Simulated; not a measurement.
Values are calculated unless marked as measured or tabulated.
Neutral oganesson, configuration [Rn] 5f14 6d10 7s1 7p6 6f1 (a chosen configuration; the ground configuration is not known). Level of theory: Dirac Kohn-Sham, RPBE, spin-unpolarised, spherical densities, finite nucleus; open shells are shared between the two j in proportion to 2j + 1; Fermi nuclear charge, rms radius 6.14 fm (estimated from 0.836 A^(1/3) + 0.57 fm) (a radial shooting solver on a logarithmic mesh with Libxc functionals).

X-ray form factor f0, the Fourier transform of the density (f0(0) = 118):

sin(theta)/lambda (1/angstrom)  f0 (electrons)
0.05                                   115.414
0.1                                    111.432
0.15                                   106.120
0.2                                    100.525
0.25                                    95.132
0.3                                     90.080
0.4                                     80.992
0.5                                     73.135
0.6                                     66.403
0.8                                     55.712
1                                       47.728
1.25                                    40.376
1.5                                     35.000
2                                       27.209

Timing: the run behind this took 0.39 s (wall time) on one thread (processor not recorded).
